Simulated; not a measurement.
Results of a calculation; reference values are marked as such.
Ionisation ladder of caesium, from Cs to Cs21+. Each ion is in the ground configuration listed by NIST, and IE = E(next ion) - E(this ion). Level of theory: scalar-relativistic Kohn-Sham, PBE, spin-unpolarised, spherical densities, point nucleus (a radial shooting solver on a logarithmic mesh with Libxc functionals).

species      configuration  E (hartree)  IE, Delta-SCF (eV)  -e(HOMO) (eV)  HOMO  <r> HOMO (bohr)  IE, NIST (eV)       kind  error (eV)
Cs                [Xe] 6s1   -7786.9304               3.863          2.086    6s             5.69          3.894       exp.      -0.030
Cs+                   [Xe]   -7786.7884              23.651         18.670    5p             2.07         23.157       exp.      +0.494
Cs2+     [Kr] 4d10 5s2 5p5   -7785.9193              34.098         28.770    5p             1.99         33.195  semi-emp.      +0.903
Cs3+     [Kr] 4d10 5s2 5p4   -7784.6662              45.168         39.550    5p             1.92             43     theory      +2.168
Cs4+     [Kr] 4d10 5s2 5p3   -7783.0063              56.770         50.903    5p             1.85             56     theory      +0.770
Cs5+     [Kr] 4d10 5s2 5p2   -7780.9200              68.827         62.747    5p             1.80             69     theory      -0.273
Cs6+     [Kr] 4d10 5s2 5p1   -7778.3907              81.283         75.014    5p             1.75             83     theory      -1.617
Cs7+         [Kr] 4d10 5s2   -7775.4036              111.83         104.69    5s             1.55            110  semi-emp.        +1.7
Cs8+         [Kr] 4d10 5s1   -7771.2939              126.43         119.09    5s             1.51          125.6  semi-emp.        +0.8
Cs9+             [Kr] 4d10   -7766.6478              210.76         197.80    4d            0.812            213       exp.        -2.5
Cs10+             [Kr] 4d9   -7758.9027              237.32         223.98    4d            0.797            233     theory        +4.3
Cs11+             [Kr] 4d8   -7750.1812              264.67         250.94    4d            0.782            261     theory        +3.7
Cs12+             [Kr] 4d7   -7740.4549              292.75         278.67    4d            0.769            289     theory        +3.8
Cs13+             [Kr] 4d6   -7729.6964              321.56         307.13    4d            0.756            316     theory        +5.6
Cs14+             [Kr] 4d5   -7717.8792              351.07         336.30    4d            0.744            352     theory        -0.9
Cs15+             [Kr] 4d4   -7704.9777              381.26         366.16    4d            0.732            382     theory        -0.7
Cs16+             [Kr] 4d3   -7690.9667              412.10         396.68    4d            0.721            413     theory        -0.9
Cs17+             [Kr] 4d2   -7675.8223              443.59         427.86    4d            0.710            445     theory        -1.4
Cs18+             [Kr] 4d1   -7659.5206              475.70         459.67    4d            0.700            476     theory        -0.3
Cs19+                 [Kr]   -7642.0391              604.22         587.47    4p            0.665            597     theory        +7.2
Cs20+    [Ar] 3d10 4s2 4p5   -7619.8343              638.44         621.50    4p            0.659            629     theory        +9.4
Cs21+    [Ar] 3d10 4s2 4p4   -7596.3722              673.02         655.91    4p            0.652            666     theory        +7.0

Reference values: NIST Atomic Spectra Database (exp. = measured, semi-emp. = semi-empirical, theory = theoretical value adopted there). Errors are taken from the NIST values before rounding. The ionisation energy per charge of the ion left behind rises most, in proportion, at Cs+ ([Xe]), from 3.863 to 11.826 eV. Against the entries that are not theoretical the mean signed error is +0.8 % and the largest +2.7 %. Spin polarisation and multiplet splitting are left out, so open shells lie too high by an amount that depends on their filling. Spin-orbit splitting is averaged out at the scalar-relativistic level.

Beside tabulated values, note that spin-unpolarised runs miss the spin-polarisation part of the exchange energy of open shells.

Run times: 23 timed runs behind this took 0.1 to 0.13 s of wall time each (median 0.12 s), on one thread (processor not recorded).
